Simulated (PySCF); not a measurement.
Someone meant to run B3LYP/6-31G, IEF-PCM(water) (PySCF) on H3B3O3, charge +1, doublet, geometry from GFN2-xTB (a state made from the parent by changing its charge; the spin is typed, not shown lowest).

The PySCF input:
```python
from pyscf import gto, scf, dft, solvent

mol = gto.Mole()
mol.atom = '''
    B    -0.63835691    1.21132579    0.25437651
    O    -1.33908631    0.02770847    0.22171625
    B    -0.68035251   -1.10644262   -0.02640470
    O     0.63402966   -1.17432690   -0.24907972
    B     1.37415650   -0.01471077   -0.22581989
    O     0.66784538    1.08610255    0.02591929
    H    -1.20413800    2.21610985    0.47129172
    H    -1.30591597   -2.12378300   -0.05068302
    H     2.53050870   -0.05906176   -0.41981485
'''
mol.basis = '6-31g'
mol.charge = 1
mol.spin = 1
mol.verbose = 4
mol.build()

mf = dft.UKS(mol)
mf.xc = 'b3lyp'
mf = mf.PCM()
mf.with_solvent.method = 'IEFPCM-SMD'
mf.with_solvent.eps = 78.3553
mf.kernel()
```

It wrote (shortened):

```
level_shift factor = 0
DIIS = <class 'pyscf.scf.diis.CDIIS'>
diis_start_cycle = 1
diis_space = 8
diis_damp = 0
SCF conv_tol = 1e-09
SCF conv_tol_grad = None
SCF max_cycles = 50
direct_scf = True
direct_scf_tol = 1e-13
number electrons alpha = 21  beta = 20
XC library pyscf.dft.libxc version 7.1.2
    S. Lehtola, C. Steigemann, M. J. T. Oliveira, and M. A. L. Marques,  SoftwareX 7, 1–5 (2018)
XC functionals = b3lyp
    P. J. Stephens, F. J. Devlin, C. F. Chabalowski, and M. J. Frisch,  J. Phys. Chem. 98, 11623 (1994)
radial grids:
    Treutler-Ahlrichs [JCP 102, 346 (1995); DOI:10.1063/1.469408] (M4) radial grids

becke partition: Becke, JCP 88, 2547 (1988); DOI:10.1063/1.454033
pruning grids: <function nwchem_prune>
grids dens level: 3
symmetrized grids: False
atomic radii adjust function: <function treutler_atomic_radii_adjust>
small_rho_cutoff = 0
******** <class 'pyscf.solvent.pcm.PCM'> (In testing) ********

WARN: PCM is an experimental feature. It is still in testing.
Features and APIs may be changed in the future.

lebedev_order = 29 (302 grids per sphere)
eps = 78.3553
frozen = False
Set gradient conv threshold to 3.16228e-05
tot grids = 113808
Traceback (most recent call last):
  File "input.py", line 26, in <module>
  File "<string>", line 2, in kernel
  File "site-packages/pyscf/scf/hf.py", line 2099, in scf
  File "site-packages/pyscf/scf/hf.py", line 132, in kernel
  File "site-packages/pyscf/solvent/_attach_solvent.py", line 88, in get_veff
  File "site-packages/pyscf/solvent/ddcosmo.py", line 764, in kernel
  File "site-packages/pyscf/solvent/pcm.py", line 470, in _get_vind
  File "site-packages/pyscf/solvent/pcm.py", line 445, in build
RuntimeError: Unknown implicit solvent model: IEFPCM-SMD
```

Problem. What went wrong, and how is it mended?

Solution. The model's name is misspelt. The program stops before any SCF cycle: `RuntimeError: Unknown implicit solvent model: IEFPCM-SMD`. Mend: 'IEF-PCM'.
```diff
 mf = mf.PCM()
-mf.with_solvent.method = 'IEFPCM-SMD'
+mf.with_solvent.method = 'IEF-PCM'
 mf.with_solvent.eps = 78.3553
```
The mended run converges to -301.86043 Eh.
